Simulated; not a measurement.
Species: Th36+. Configuration: [Kr] 4d10 4f8 (the NIST ground configuration).

All-electron calculation, scalar-relativistic Kohn-Sham, SCAN, spin-polarised, spherical densities, finite nucleus; open shells are filled with parallel spins first (spin-orbit coupling, left out, can overturn this in heavy ions); meta-GGA in the generalised Kohn-Sham scheme; Fermi nuclear charge, rms radius 5.7848 fm. Program: a radial shooting solver on a logarithmic mesh with Libxc functionals.

Energy parts (hartree):
| part | energy |
|---|---|
| total | -25740.1521 |
| kinetic | 30075.8894 |
| electron-nucleus | -62305.7927 |
| Hartree | 6893.4038 |
| exchange-correlation | -403.6527 |

Orbitals (lengths in bohr, moments of r in powers of bohr; r(max) is where P^2 peaks):
orbital  occ.  eigenvalue (hartree)      <r>  <1/r>    r(max)
1s up       1             -4091.561  0.01410  117.9  0.008451
1s down     1             -4091.562  0.01410  117.9  0.008451
2s up       1             -798.7804  0.05919  27.81   0.04991
2s down     1             -798.7575  0.05919  27.82   0.04991
2p up       3             -676.4817  0.05484  23.49   0.04242
2p down     3             -676.4620  0.05484  23.50   0.04242
3s up       1             -235.8246   0.1523  10.30    0.1409
3s down     1             -235.5008   0.1521  10.32    0.1408
3p up       3             -201.4649   0.1559  9.080    0.1431
3p down     3             -201.1014   0.1557  9.095    0.1429
3d up       5             -170.6370   0.1417  8.436    0.1170
3d down     5             -170.3309   0.1414  8.448    0.1169
4s up       1             -91.72049   0.3219  4.631    0.3100
4s down     1             -91.15526   0.3225  4.617    0.3102
4p up       3             -79.94431   0.3412  4.151    0.3279
4p down     3             -79.41419   0.3420  4.136    0.3282
4d up       5             -67.92749   0.3470  3.813    0.3275
4d down     5             -67.38495   0.3481  3.797    0.3279
4f up       7             -55.69850   0.3294  3.533    0.2779
4f down     1             -55.05802   0.3309  3.522    0.2783

The highest occupied level is 4f down at -1498.2 eV. For comparison, the ionisation energy in NIST's Atomic Spectra Database is 1530 eV (theoretical). In exact Kohn-Sham theory the highest level is minus the ionisation energy, but local and semilocal functionals leave it too shallow, through self-interaction and a potential that decays too fast; potentials with the right tail come closer. Spin moment in Bohr magnetons: 6. The spin density at the nucleus is -116.9 e/bohr^3 (1s -0.1, 2s -32.6, 3s -256.1, 4s 171.9). Summed over all electrons, <r^2> = 3.890 bohr^2, which gives a Langevin (diamagnetic) susceptibility term of -3.08 x 10^-6 cm^3/mol. The density falls to 0.001 e/bohr^3 at r = 1.04 bohr.

Timing: the run behind this took 0.26 s of wall time on one thread (processor not recorded).
